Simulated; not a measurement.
Gas-phase electronic energies from the program, PBE0-D4/def2-TZVP geometries. CCSD(T)/CBS is the MP2 limit (def2-TZVPP, def2-QZVPP) plus CCSD(T) − MP2 in def2-TZVPP, frozen cores. This one scheme is used for every species. Functionals use def2-TZVPP. One conformer a species, not always the lowest.

`OCCCO` + `NBF` → `OCNBF` + `CCO`  (substitution at a C–C bond)

```json
{"level": "PBE0-D4", "ΔE (kcal/mol)": "3.0"}
{"level": "ωB97M-V", "ΔE (kcal/mol)": "3.5"}
{"level": "MP2/CBS(def2)", "ΔE (kcal/mol)": "4.1"}
{"level": "CCSD/CBS(def2)", "ΔE (kcal/mol)": "3.8"}
```

Q: What does CCSD(T)/CBS give? (Best estimate.)

A: The calculation gave: +3.8 kcal/mol. The listed levels differ from it by -0.8, -0.3, 0.3, 0.0 kcal/mol.

Largest T1 diagnostic among the species: 0.012.

In def2-TZVPP, CCSD(T) changes the Hartree–Fock value by +1.1 kcal/mol (the triples alone add +0.0 kcal/mol) and MP2 changes it by +1.4 kcal/mol.

CCSD(T)/CBS has its own doubt, a few kJ/mol and more with outer-core shells, so smaller differences from it don't rank the levels.

Wall-clock times of runs on species here (6 to 13 atoms): PBE0-D4/def2-TZVPP single point (4 runs), 0.45 to 2.7 s each on 2 to 4 threads; CCSD(T)/def2-QZVPP single point, 2.8 min on 2 threads. They ran on Arm Neoverse V1 or Arm Neoverse V2 (where recorded). Some hosts were shared, and the program was a development build.
